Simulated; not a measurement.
Two isomers of C7H9N: A = `Cc1ccc(N)cc1`, B = `NCc1ccccc1`.

Gas-phase electronic energies from the program, PBE0-D4/def2-TZVP geometries. CCSD(T)/CBS is the MP2 limit (def2-TZVPP, def2-QZVPP) plus CCSD(T) − MP2 in def2-TZVPP, frozen cores. Functionals use def2-TZVPP. One conformer a species, not always the lowest.

(1) Which isomer does CCSD(T)/CBS put lower? Give the gap. (Best estimate.)

(2) Give E(B) − E(A) in kcal/mol with PBE0-D4, CCSD(T)/def2-SVP, ωB97M-V, HF/def2-TZVPP, LDA (SPW92), BLYP-D4, MP2/def2-TZVPP. (An estimate is asked.)

Largest T1 diagnostic: 0.011.

## Answers

(1) Computed: A, by 6.1 kcal/mol.

(2) The calculation gave: PBE0-D4 8.4, CCSD(T)/def2-SVP 7.1, ωB97M-V 7.0, HF/def2-TZVPP 5.5, LDA (SPW92) 10.7, BLYP-D4 7.9, MP2/def2-TZVPP 6.8. None reverses the order clearly.

From BLYP to BHLYP (50 % exact exchange), in def2-TZVPP and without D4, E(B) − E(A) moves by −0.8 kcal/mol. Leaving LDA and LC-ωPBE aside and taking each functional with its dispersion term where it has one, the values, not all of them listed here, spread over 1.9 kcal/mol, from ωB97M-V to r2SCAN-D4. LDA lies +1.9 kcal/mol from PBE without D4.

Wall times of runs on species here (17 atoms): PBE0-D4/def2-TZVPP single point (2 runs), 4.2 to 6.5 s each; PBE0-D4/def2-TZVP relaxation (2 runs), 30 to 33 s each. They ran on one NVIDIA H100 GPU, with 2 threads of AMD EPYC 7R13. The hosts and some GPUs were shared with other jobs. The program was a development build.
